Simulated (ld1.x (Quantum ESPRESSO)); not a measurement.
**Cutoff test, polonium, PAW**

- Element: Po
- Generator: ld1.x (Quantum ESPRESSO) 7.5
- Type: PAW
- Functional: revPBE
- Relativity: non-relativistic
- Frozen core: [Kr] 4d10 4f14
- Valence charge: 24
- Reference configuration: 5s2 5p6 5d10 6s2 6p4
- Partial waves: 5s (bound): rcut 1.15, rcutus 1.25 bohr; 6s (bound): rcut 1.15, rcutus 1.25 bohr; 5p (bound): rcut 1.25, rcutus 1.30 bohr; 6p (bound): rcut 1.25, rcutus 1.30 bohr; 5d (bound): rcut 1.40, rcutus 1.75 bohr; 5d channel at -2.25 Ry: rcut 1.40, rcutus 1.75 bohr
- Local potential: all-electron potential smoothed inside 1.00 bohr (lloc = -1)
- Core correction: Bessel-smoothed model core inside 0.90 bohr
- Augmentation charge: BESSEL, radius 0.95 bohr

The pseudo-atom Hamiltonian at the reference potential is diagonalised in spherical Bessel functions j_l(qr) that vanish at 20 bohr, with q² up to the cutoff. All-electron valence levels (Ry): 5s -10.0576, 6s -0.9655, 5p -7.3092, 6p -0.4211, 5d -2.7654.

How do the lowest levels (Ry) of each channel move with the cutoff, and are there ghosts?

```tsv
cutoff (Ry)	s #1	s #2	s #3	s #4	p #1	p #2	d #1	d #2	f #1	f #2	Σ f·Δε (mRy)
8	-8.5724	-0.7011	-0.0192	0.0856	-4.3462	-0.1328	-1.1941	0.0533	0.1081	0.2250	38146.1
12	-9.4596	-0.8652	-0.0301	0.0770	-5.7265	-0.2273	-1.9149	0.0506	0.1081	0.2249	20175.2
18	-9.9203	-0.9503	-0.0357	0.0731	-6.7511	-0.3244	-2.4717	0.0479	0.1081	0.2247	6979.1
25	-10.0252	-0.9640	-0.0367	0.0725	-7.1598	-0.3791	-2.6995	0.0458	0.1081	0.2246	1792.9
35	-10.0552	-0.9655	-0.0367	0.0724	-7.2882	-0.4057	-2.7661	0.0449	0.1080	0.2245	199.9
50	-10.0576	-0.9657	-0.0367	0.0724	-7.3081	-0.4168	-4.2351	-2.7647	0.1080	0.2242	33.3
60	-10.0576	-0.9666	-0.3557	-0.0367	-7.3085	-0.4196	-5.7349	-2.7653	0.1080	0.2241	15.0
80	-10.0577	-6.0594	-0.9655	-0.0367	-7.3090	-0.4210	-6.8382	-2.7654	0.1080	0.2238	3.3
100	-10.0578	-8.4035	-0.9655	-0.0367	-7.3092	-0.4211	-7.0560	-2.7654	0.1080	0.2237	1.2
120	-10.0578	-9.1075	-0.9655	-0.0368	-7.3092	-0.4211	-7.0777	-2.7655	0.1080	0.2236	0.8
160	-10.0578	-9.4435	-0.9656	-0.0368	-7.3093	-0.4211	-7.0992	-2.7655	0.1080	0.2236	0.3
400	-10.0578	-9.5000	-0.9656	-0.0368	-7.3093	-0.4211	-7.1034	-2.7655	0.1080	0.2236	0.0
```

Result: ghost states, extra bound levels that the all-electron valence spectrum of the same l lacks: s at -129.3 eV, d at -96.6 eV (a true bound ghost makes a file unfit for plane-wave use); 10 mRy is reached at 70 Ry and 1 mRy at 120 Ry.

Test run stopped at test 4 of 7 (negative rho).

Time and hardware: the calculation behind this took 1.1 s on one thread (processor not recorded).
